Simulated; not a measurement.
`F[SiH]1C[S][Al]1[Cl]`. Charge 0, multiplicity 1.

Z-matrix (Å, degrees):
```
Si
C 1 1.901
F 1 1.605 2 113.3
Al 1 2.401 2 81.9 3 126.4
H 1 1.489 2 109.8 3 -119.0
S 2 1.841 1 104.8 3 -142.2
H 2 1.092 1 112.8 3 100.3
H 2 1.091 1 112.5 3 -23.6
Cl 4 2.086 1 151.0 2 -171.6
```

(1) What are the harmonic wavenumbers in cm⁻¹ at PBE0-D4/def2-TZVP (finite differences of forces, unscaled)? (Estimate.)

(2) Is this a minimum?

(3) Give the ideal-gas thermochemistry at 298.15 K and 1 bar (rigid rotor, harmonic oscillator; point group C1, symmetry number 1).

(4) And at 400, 500, 600, 800 and 1000 K?

(5) Rotational constants (cm⁻¹)?

## Answers

(1) The calculation gave: 66, 92, 119, 202, 247, 261, 339, 475, 618, 628, 688, 708, 792, 810, 890, 1059, 1112, 1427, 2200, 3080, 3144.

(2) Yes, all 21 modes are real.

(3) Zero-point energy 113.4 kJ/mol; H(298) − E = 136.9 kJ/mol; entropy 382.9 J/(mol·K), of which translation 171.9, rotation 124.8, vibration 86.2; G(298) − E = 22.8 kJ/mol. Modes under 100 cm⁻¹ are hindered rotations or soft bends, so the harmonic entropy is rough.

(4) 
```
T (K)  H − E (kJ/mol)  S (J/mol/K)  G − E (kJ/mol)
  400           149.9        420.2           -18.2
  500           164.1        451.9           -61.8
  600           179.5        479.9          -108.4
  800           212.4        527.2          -209.3
 1000           247.5        566.2          -318.8
```

(5) 0.07217, 0.03162, 0.02281.

Wall times of runs on this molecule (9 atoms): PBE0-D4/def2-TZVP relaxation, 40 s; PBE0-D4/def2-TZVP vibrational analysis, 2.4 min. They ran on 4 threads (processor not recorded). The program was a development build.
